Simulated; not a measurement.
The numbers below are computed, except where a source is named.
Pb VI, configuration [Xe] 4f14 5d9. Code: a radial shooting solver on a logarithmic mesh with Libxc functionals. Model: scalar-relativistic Kohn-Sham, SCAN, spin-polarised, spherical densities, finite nucleus; open shells are filled with parallel spins first (spin-orbit coupling, left out, can overturn this in heavy ions); meta-GGA in the generalised Kohn-Sham scheme; Fermi nuclear charge, rms radius 5.5012 fm.

X-ray form factor f0, the Fourier transform of the density (f0(0) = 77):

| sin(theta)/lambda (1/angstrom) | f0 (electrons) |
|---|---|
| 0.05 | 76.436 |
| 0.1 | 74.808 |
| 0.15 | 72.294 |
| 0.2 | 69.143 |
| 0.25 | 65.622 |
| 0.3 | 61.974 |
| 0.4 | 54.986 |
| 0.5 | 48.963 |
| 0.6 | 43.984 |
| 0.8 | 36.256 |
| 1 | 30.221 |
| 1.25 | 24.262 |
| 1.5 | 19.977 |
| 2 | 15.237 |

The run behind this took 0.32 s of wall time on one thread (processor not recorded).
